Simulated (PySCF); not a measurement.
The gradient vanishes at this geometry of B4Si2 (point group Cs).

```xyz
6

B     -1.7513    -0.8890     0.2157
Si     0.0005    -1.1275    -0.5149
B      1.7510    -0.8893     0.2193
B      0.9626     0.4648     0.4036
Si     0.0001     1.9894    -0.4098
B     -0.9629     0.4646     0.4027
```
Charge 0, spin multiplicity 1.

Question: A frequency calculation with PBE0-D3(BJ)/def2-SVP, restricted, density fitting as run in PySCF follows. What does it show?

Answer: First-order saddle, 101i cm⁻¹. Harmonic wavenumbers (cm⁻¹): 101i, 124, 199, 310, 391, 498, 522, 586, 686, 762, 1090, 1200. The lowest imaginary mode moves mainly B4, B6, B1, B3. Stepping along it and relaxing lowers the energy by 299.3 kJ/mol: the atoms rearrange to a network that is planar, 9 bonds (2 B with 3 neighbours, 2 B with 4 neighbours, 2 Si with 2 neighbours), and the point group is then C2h (minimum). Grid noise in these wavenumbers is a few cm⁻¹. The multiplicity was held at 1; other spin states were not compared, and one may lie lower. At the end point: The restricted singlet is unstable at its end point: a broken-symmetry unrestricted one lies 0.66 kJ/mol lower (<S²> = 0.22), a sign of diradical character.
